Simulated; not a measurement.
C₄H₆F₂Ge, SMILES `C=[CH][Ge]([F])([F])[CH]=C` at its PBE0-D4/def2-TZVP geometry, where that method's forces vanish. Total charge 0; spin multiplicity 1.

```xyz
13

C     0.2654   -0.7190   -1.9138
C    -0.5586    0.2553   -1.5465
Ge   -0.3677    1.1780    0.1262
F     0.5506    2.6315   -0.0894
F    -1.9306    1.7851    0.5634
C     0.4115    0.2206    1.5968
C     0.3007   -1.0968    1.7196
H     1.0886   -1.0488   -1.2865
H     0.1569   -1.2284   -2.8670
H    -1.3695    0.5604   -2.2018
H     0.9503    0.7952    2.3448
H    -0.2327   -1.7036    0.9935
H     0.7351   -1.6295    2.5607
```

(1) What forces (eV/Å) does B3LYP-D4/def2-TZVPP give on these atoms? (Estimate.)

## Answers

(1) The calculation gave: 
```
C1   0.090 -0.116 -0.064
C2  -0.098 -0.012 -0.157
Ge3  0.060 -0.192 -0.021
F4   0.185  0.289 -0.043
F5  -0.313  0.119  0.087
C6   0.097  0.015  0.157
C7  -0.005 -0.156  0.035
H8  -0.068  0.015 -0.067
H9   0.020  0.027  0.070
H10  0.056 -0.016  0.052
H11 -0.040 -0.034 -0.057
H12  0.052  0.037  0.072
H13 -0.036  0.024 -0.064
```

B3LYP here is the variant with VWN-RPA as its local correlation; programs differ in this.

Wall times of runs on this molecule (13 atoms): PBE0-D4/def2-TZVPP single point, 5.5 s; B3LYP-D4/def2-TZVPP single point, 8.5 s; PBE0-D4/def2-TZVP relaxation, 61 s; PBE0-D4/def2-TZVP vibrational analysis, 5.9 min. They ran on 8 threads of AMD EPYC. The hosts were shared with other jobs. The program was a development build.
